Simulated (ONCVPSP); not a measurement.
**PBE ONCV dataset for S (Z = 16), non-relativistic all-electron reference.**

- Element: sulfur
- Generator: ONCVPSP 4.0.1
- Type: optimised norm-conserving Vanderbilt (ONCV)
- Functional: PBE
- Relativity: non-relativistic
- Frozen core: [Ne]
- Valence charge: 6
- Reference configuration: 3s1.75 3p4.25
- Partial waves: 3s: rc 1.00 bohr, ncon 4, nbas 7, qcut 7.5 1/bohr, 2 projectors, debl 3.2 Ha; 3p: rc 1.75 bohr, ncon 3, nbas 8, qcut 5.2 1/bohr, 2 projectors, debl 2.1 Ha
- Local potential: polynomial inside 0.80 bohr (lpopt 5, dvloc0 3 Ha)
- Core correction: polynomial model core, fcfact 0.45

All-electron outer shells of the reference configuration (PBE, non-relativistic, ld1.x):

| shell | level (eV) | outermost node (bohr) | outermost maximum (bohr) |
| --- | --- | --- | --- |
| 2s | -210.79 | 0.13 | 0.39 |
| 2p | -156.85 | – | 0.33 |
| 3s | -17.31 | 0.60 | 1.42 |
| 3p | -7.16 | 0.58 | 1.61 |

(1) Is a potential produced?

Results:

(1) No. ONCVPSP 4.0.1 stopped with "optimize: ERROR ps0norm > uunorm, code will stop": the continuity conditions at rc already need more norm inside rc than the all-electron wave has, so norm conservation cannot be met. It happened in the s channel.

Run time: the ONCVPSP run behind this lasted 0.17 s of wall time on one thread (processor not recorded).
